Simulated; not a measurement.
Np, configuration [Rn] 5f4 6d1 7d2 (not the ground configuration). Calculated with a radial shooting solver on a logarithmic mesh with Libxc functionals: Dirac Kohn-Sham, LDA (Slater exchange, Perdew-Zunger correlation), spin-unpolarised, spherical densities, finite nucleus; open shells fill j = l - 1/2 first; Fermi nuclear charge, rms radius 5.7436 fm.

Normalised radial functions P(r) = r R(r) (large component), r in bohr:

| r | 5d5/2 | 6d3/2 |
|---|---|---|
| 0.003003 | 0.0004 | 0.0002 |
| 0.003581 | 0.0006 | 0.0004 |
| 0.004236 | 0.0009 | 0.0005 |
| 0.005051 | 0.0015 | 0.0008 |
| 0.005975 | 0.0024 | 0.0012 |
| 0.007124 | 0.0039 | 0.0018 |
| 0.008428 | 0.0062 | 0.0027 |
| 0.01005 | 0.0099 | 0.0041 |
| 0.01189 | 0.0152 | 0.0061 |
| 0.01418 | 0.0238 | 0.0091 |
| 0.01677 | 0.0359 | 0.0132 |
| 0.02 | 0.0545 | 0.0194 |
| 0.02384 | 0.0812 | 0.0280 |
| 0.02821 | 0.1164 | 0.0391 |
| 0.03363 | 0.1653 | 0.0541 |
| 0.03979 | 0.2243 | 0.0717 |
| 0.04744 | 0.2972 | 0.0927 |
| 0.05612 | 0.3716 | 0.1134 |
| 0.06692 | 0.4427 | 0.1317 |
| 0.07917 | 0.4858 | 0.1405 |
| 0.0944 | 0.4802 | 0.1336 |
| 0.1117 | 0.4027 | 0.1053 |
| 0.1332 | 0.2307 | 0.0498 |
| 0.1575 | -0.0129 | -0.0238 |
| 0.1878 | -0.3095 | -0.1081 |
| 0.2222 | -0.5601 | -0.1727 |
| 0.2649 | -0.6946 | -0.1964 |
| 0.3134 | -0.6284 | -0.1582 |
| 0.3737 | -0.3338 | -0.0539 |
| 0.4421 | 0.1107 | 0.0840 |
| 0.5272 | 0.6251 | 0.2228 |
| 0.6236 | 1.0243 | 0.3003 |
| 0.7436 | 1.2344 | 0.2855 |
| 0.8867 | 1.2010 | 0.1644 |
| 1.049 | 0.9946 | -0.0256 |
| 1.251 | 0.6981 | -0.2548 |
| 1.48 | 0.4295 | -0.4542 |
| 1.764 | 0.2198 | -0.6036 |
| 2.087 | 0.0981 | -0.6702 |
| 2.489 | 0.0347 | -0.6591 |
| 2.944 | 0.0104 | -0.5838 |
| 3.511 | 0.0023 | -0.4620 |
| 4.153 | 0.0004 | -0.3332 |
| 4.952 | 0.0000 | -0.2121 |
| 5.858 | 0.0000 | -0.1231 |
| 6.985 | 0.0000 | -0.0606 |
| 8.263 | 0.0000 | -0.0262 |
| 9.853 | 0.0000 | -0.0089 |
| 11.66 | 0.0000 | -0.0025 |
| 13.9 | 0.0000 | -0.0005 |
| 16.44 | 0.0000 | -0.0001 |
| 19.61 | 0.0000 | 0.0000 |
| 23.19 | 0.0000 | 0.0000 |
| 27.65 | 0.0000 | 0.0000 |

5d5/2: eigenvalue -106.33 eV, 2 radial nodes at r = 0.156, 0.425 bohr, <r> = 0.875 bohr, 90 % of the charge inside 1.27 bohr. 6d3/2: eigenvalue -7.928 eV, 3 radial nodes at r = 0.150, 0.400, 1.03 bohr, <r> = 2.72 bohr, 90 % of the charge inside 4.11 bohr.

The run behind this took 0.31 s on one thread (processor not recorded).
